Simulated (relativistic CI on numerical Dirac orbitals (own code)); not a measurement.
# Md66+: q coefficients and field-shift factors

Method of calculation: Dirac-Coulomb-Breit CI, separate exchange-only KLI orbitals for each configuration, derivatives by finite differences, unscaled Slater integrals, QED left out (own radial code, finite nucleus).

Configuration list (outside the closed core [Ar] 3d10): 4s²4p⁵, 4s²4p⁴4d, 4s4p⁶, 4s²4p³4d², 4s²4p⁴4f, 4s4p⁵4d, 4s²4p³4f², 4s4p⁵4f. Levels of other configurations are missing.

With x = (α/α₀)² − 1 an excitation energy changes as ω = ω₀ + qx; K = 2q/ω₀ is the relative enhancement. Terms are leading LS components, so labels can repeat. The field-shift factor is F = δν/δ⟨r²⟩ for the transition from the lowest level.

Lowest level 4s²4p⁵ ²P°3/2.

| Level | ω₀ (cm⁻¹) | q (cm⁻¹) | K | F (GHz/fm²) |
| --- | --- | --- | --- | --- |
| 4s²4p⁴4d ⁴D3/2 | 2063685 | 151800 | 0.147 | 166 |
| 4s²4p⁴4d ⁴D5/2 | 2108048 | 162800 | 0.154 | 166 |
| 4s²4p⁴4d ⁴P1/2 | 2113965 | 162500 | 0.154 | 132 |
| 4s²4p⁴4d ²F7/2 | 2123070 | 150500 | 0.142 | 161 |
| 4s²4p⁴4d ²D3/2 | 2239275 | 161500 | 0.144 | 168 |
| 4s²4p⁴4d ²F7/2 | 2872336 | 990600 | 0.69 | 267 |
| 4s²4p⁴4d ⁴F9/2 | 2882083 | 988800 | 0.686 | 264 |
| 4s²4p⁴4d ²P1/2 | 2949916 | 1.014e+06 | 0.687 | 139 |
| 4s²4p⁴4d ²D5/2 | 3056469 | 995900 | 0.652 | 280 |
| 4s²4p⁴4d ²P3/2 | 3135554 | 1.012e+06 | 0.645 | 267 |
| 4s²4p⁴4d ²D5/2 | 3179383 | 1.017e+06 | 0.639 | 250 |
| 4s²4p⁵ ²P°1/2 | 4117635 | 6.222e+06 | 3.02 | -5620 |
| 4s²4p³4d² ⁴F°3/2 | 4154147 | 333400 | 0.161 | 285 |

At this charge energies of transitions that change n are usually good to better than 1 %, and those within a shell (Δn = 0) to a few per cent.
